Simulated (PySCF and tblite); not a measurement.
Values are calculated unless marked as measured or tabulated.
**Rotation: stationary points, barriers and rates**

System: 4-fluoro-2-methylphenol, C7H7FO, numbered as in [CH3:1][c:2]1[cH:3][c:4]([F:5])[cH:6][cH:7][c:8]1[OH:9].

Motion: rotation about the C8–O9 bond (torsion C2–C8–O9–H from -180° to 0°, rising). Geometries: GFN2-xTB; energies: PBE0/pcSseg-1 + D3(BJ); zero-point and thermal terms from GFN2-xTB harmonic modes (soft modes blended into free rotors). Rates follow Eyring's equation with the number of equivalent paths and no tunnelling. Run with tblite and PySCF.

```
 point  symmetry  E(GFN2) kcal/mol  E(DFT) kcal/mol  ZPE change kcal/mol  lowest mode cm⁻¹  dipole D
 start        Cs               0.0              0.0                 0.00                65      2.21
saddle        C1               5.4              3.3                -0.73              404i      2.16
   end        Cs               0.4              0.5                 0.09               128      2.54
```

* Electronic barrier: 3.3 kcal/mol
* Barrier with zero-point energy: 2.5 kcal/mol
* ΔH‡ (298 K): 2.4 kcal/mol
* ΔS‡ (298 K, symmetry apart): -0.9 cal/(mol K)
* Paths: 2 equivalent paths
* End point: a different minimum
* Mean lifetime of the start against this motion at 298 K: 6.9 ps
* Cost: 87 s on 1 thread of Intel Xeon Platinum 8488C, shared host (rough), peak memory 0.86 GiB, launched as `OMP_NUM_THREADS=1 python ens_run.py task.json out`

| T/K | ΔG‡ kcal/mol | k s⁻¹ | ΔG kcal/mol | k back s⁻¹ |
| --- | --- | --- | --- | --- |
| 150 | 2.6 | 1.2×10⁹ | 0.7 | 1.1×10¹⁰ |
| 200 | 2.6 | 1.3×10¹⁰ | 0.7 | 7.2×10¹⁰ |
| 250 | 2.6 | 5.5×10¹⁰ | 0.7 | 2.3×10¹¹ |
| 298 | 2.6 | 1.4×10¹¹ | 0.7 | 4.9×10¹¹ |
| 350 | 2.7 | 3.1×10¹¹ | 0.7 | 8.7×10¹¹ |
| 400 | 2.7 | 5.3×10¹¹ | 0.7 | 1.3×10¹² |
| 500 | 2.9 | 1.1×10¹² | 0.7 | 2.4×10¹² |

ΔG and ΔG‡ leave out symmetry numbers and mirror images; rates count paths: 2 out, 2 back.
